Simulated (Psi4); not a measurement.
The Psi4 input for an allyl cation (C3H5+, closed-shell singlet) with one C–H bond, between atoms 1 and 4, stretched to 1.6 times its length:
```
memory 2 GB

molecule {
1 1
C    -0.69578971    0.49112172   -0.86544132
C     0.08060792   -0.42817460   -0.19409622
C     0.62606567   -0.12076032    1.03333018
H    -1.39428241    0.12855742   -2.41258146
H    -0.89805254    1.47384322   -0.45108347
H     0.26404721   -1.40257071   -0.63580060
H     1.23943974   -0.83337271    1.57453633
H     0.46160994    0.84446042    1.50199580
}

set {
  basis def2-svp
}

energy('pbe')
print_variables()
```

**Question.** What does this run give for the nuclear repulsion energy, number of basis functions, total energy?

**Answer.** 
The nuclear repulsion energy is 63.6523 Eh and the number of basis functions comes out as 67. The total energy comes out as -116.6179 Eh.
